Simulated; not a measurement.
Results of a calculation; reference values are marked as such.
Exchange energies: the exact (Fock) value of the Kohn-Sham orbitals and density-functional approximations, as 100 (|E| - |E exact|)/|E exact|, negative where the magnitude is too small. Species: Og [Rn] 5f14 6d10 7s2 7p6; Ga2+ [Ar] 3d10 4s1; Cr [Ar] 3d5 4s1; Cn [Rn] 5f14 6d10 7s2; Cr+ [Ar] 3d5. Level of theory: non-relativistic Kohn-Sham, exchange-only LDA, spin-polarised, spherical densities, point nucleus (a radial shooting solver on a logarithmic mesh with Libxc functionals). Every spin shell is full or empty, so the densities are truly spherical. Functionals are evaluated on that one density, not self-consistently.

| functional | Og | Ga2+ | Cr | Cn | Cr+ |
|---|---|---|---|---|---|
| exact (hartree) | -645.552 | -72.8716 | -47.5033 | -595.045 | -47.4221 |
| LDA | -3.22 | -5.68 | -6.39 | -3.28 | -6.50 |
| B88 | +0.01 | +0.31 | +0.38 | +0.03 | +0.27 |
| PBE | -0.35 | -0.19 | -0.14 | -0.35 | -0.24 |
| revPBE | -0.30 | +0.03 | +0.15 | -0.29 | +0.04 |
| RPBE | -0.27 | +0.11 | +0.25 | -0.26 | +0.15 |
| WC | -0.56 | -0.81 | -0.91 | -0.56 | -1.03 |
| B86b | -0.06 | +0.32 | +0.42 | -0.05 | +0.31 |
| EV93 | -0.63 | +0.40 | +0.84 | -0.61 | +0.76 |
| APBE | +0.14 | +0.70 | +0.86 | +0.16 | +0.75 |
| TPSS | -0.54 | +0.19 | +0.41 | -0.52 | +0.31 |
| Tao-Mo | -0.84 | -0.40 | -0.09 | -0.84 | -0.20 |
| MVS | -0.02 | +0.16 | +0.12 | 0.00 | +0.06 |

Cost: 5 timed runs behind this took 0.16 to 0.39 s of wall time each (median 0.18 s), on one thread (processor not recorded).
